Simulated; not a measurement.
The numbers below are computed, except where a source is named.
All-electron atom: the iron ion Fe4+ in [Ar] 3d4.

Level of theory: scalar-relativistic Kohn-Sham, PBE, spin-unpolarised, spherical densities, finite nucleus; Fermi nuclear charge, rms radius 3.7377 fm (a radial shooting solver on a logarithmic mesh with Libxc functionals).

Energy parts (eV):
part                      energy
total                 -34512.765
kinetic                34929.700
electron-nucleus      -81216.111
Hartree                13238.772
exchange-correlation   -1465.126

Orbitals (lengths in bohr, moments of r in powers of bohr; <r^-3> diverges for s and p1/2):
orbital,occ.,eigenvalue (eV),<r^2>,<r^-3>
1s,2,-7059.677,0.004596,-
2s,2,-881.5002,0.08410,-
2p,6,-760.1550,0.06816,480.6
3s,2,-152.4541,0.7264,-
3p,6,-117.9407,0.8044,63.55
3d,4,-63.3750,1.047,6.317
4s,0,-43.7829,4.849,-
4p,0,-35.4767,6.024,9.460

The highest occupied level is 3d at -63.375 eV. The density falls to 0.001 e/bohr^3 at r = 2.51 bohr. The electron density at the nucleus is 1.521e+04 e/bohr^3 (large components only).

The run behind this needed 0.11 s on one thread (processor not recorded).
